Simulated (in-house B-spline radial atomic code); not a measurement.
Ionising Cf5+ with different functionals

Computed with an all-electron radial atomic-structure program (B-spline basis): four-component Dirac-Coulomb Hamiltonian, Fermi nucleus of rms radius 5.84348 fm, spin-restricted, spherical fractional occupations for the functionals. The ionisation energy is the difference of two self-consistent energies, [Rn] 5f7 → [Rn] 5f6, without Breit or QED terms; ε is the level of the shell that loses the electron (mean over j). The electron is taken from both j subshells in proportion to 2j + 1, so the result is a j average, not the step between ground levels.

Hybrids are left out here: with spherical fractional occupations of an open shell their exact exchange keeps a self-interaction that integer-occupation calculations don't have.

```tsv
method	rung	ΔSCF (eV)	-ε(5f) (eV)
LDA VWN5	LDA	75.23	66.11
relativistic LDA	LDA	75.45	66.32
LDA PW92	LDA	75.22	66.10
LDA exchange-only	LDA	73.31	64.23
PBE	GGA	74.97	65.85
PBEsol	GGA	?	?
BLYP	GGA	?	?
RPBE	GGA	74.92	65.80
PW91	GGA	75.04	65.92
BP86	GGA	75.05	65.93
AM05	GGA	75.04	65.92
OLYP	GGA	75.50	66.33
```

(1) What does BLYP give?

(2) What does PBEsol give?

(3) How do they compare with the NIST value?

Results:

(1) ΔSCF 74.68 eV, and -ε(5f) = 65.57 eV.

(2) ΔSCF 75.01 eV, and -ε(5f) = 65.89 eV.

(3) NIST lists 75 eV ± 2 (tabulated theory, ground level to ground level). Errors run from -1.69 to +0.50 eV; all lie within about twice that uncertainty, so the table can't rank the methods.

Run times: 12 timed runs behind this needed 2.1 to 2.3 s of wall time each (median 2.1 s), on one thread (processor not recorded).
